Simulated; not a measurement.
Ho III, 65 electrons, occupied as [Xe] 4f11.

All-electron calculation, Dirac Kohn-Sham, PBEsol, spin-unpolarised, spherical densities, finite nucleus; open shells fill j = l - 1/2 first; Fermi nuclear charge, rms radius 5.2022 fm. Program: a radial shooting solver on a logarithmic mesh with Libxc functionals.

Energy parts (eV):
| part | energy |
|---|---|
| total | -343476.80 |
| kinetic | 377820.09 |
| electron-nucleus | -847540.40 |
| Hartree | 133518.54 |
| exchange-correlation | -7275.03 |

Orbitals (lengths in bohr, moments of r in powers of bohr):
| orbital | occ. | eigenvalue (eV) | <1/r> | <r^4> | small-component weight |
|---|---|---|---|---|---|
| 1s1/2 | 2 | -55415.38 | 76.01 | 9.268e-07 | 6.27e-02 |
| 2s1/2 | 2 | -9276.194 | 18.25 | 0.0001443 | 1.40e-02 |
| 2p1/2 | 2 | -8831.496 | 18.22 | 0.00008848 | 1.40e-02 |
| 2p3/2 | 4 | -7975.100 | 15.88 | 0.0001196 | 1.29e-02 |
| 3s1/2 | 2 | -2082.186 | 6.671 | 0.005506 | 4.48e-03 |
| 3p1/2 | 2 | -1887.276 | 6.589 | 0.004955 | 4.42e-03 |
| 3p3/2 | 4 | -1708.431 | 5.991 | 0.006202 | 4.11e-03 |
| 3d3/2 | 4 | -1373.557 | 5.876 | 0.004389 | 3.99e-03 |
| 3d5/2 | 6 | -1334.465 | 5.729 | 0.004704 | 3.90e-03 |
| 4s1/2 | 2 | -422.1725 | 2.791 | 0.1350 | 1.44e-03 |
| 4p1/2 | 2 | -344.7711 | 2.683 | 0.1521 | 1.36e-03 |
| 4p3/2 | 4 | -304.6077 | 2.476 | 0.1911 | 1.24e-03 |
| 4d3/2 | 4 | -177.0608 | 2.254 | 0.2689 | 1.06e-03 |
| 4d5/2 | 6 | -169.7768 | 2.203 | 0.2899 | 1.03e-03 |
| 5s1/2 | 2 | -64.5579 | 1.045 | 5.039 | 2.91e-04 |
| 5p1/2 | 2 | -43.6806 | 0.9166 | 8.627 | 2.28e-04 |
| 5p3/2 | 4 | -38.6102 | 0.8444 | 11.46 | 1.99e-04 |
| 4f5/2 | 6 | -17.7472 | 1.616 | 2.878 | 6.05e-04 |
| 4f7/2 | 5 | -16.7683 | 1.589 | 3.267 | 5.89e-04 |
| 6s1/2 | 0 | -14.5016 | 0.3785 | 230.3 | 4.63e-05 |
| 5d3/2 | 0 | -13.6504 | 0.5334 | 83.78 | 7.88e-05 |
| 5d5/2 | 0 | -13.3016 | 0.5197 | 91.60 | 7.49e-05 |
| 6p1/2 | 0 | -10.4924 | 0.3147 | 481.6 | 3.33e-05 |
| 6p3/2 | 0 | -9.8752 | 0.2984 | 590.0 | 3.07e-05 |

The highest occupied level is 4f7/2 at -16.768 eV. Summed over all electrons, <r^2> = 37.69 bohr^2, which gives a Langevin (diamagnetic) susceptibility term of -29.8 x 10^-6 cm^3/mol.

The calculation behind this took 0.24 s on one thread of Arm Neoverse N1. The host was shared with other jobs.
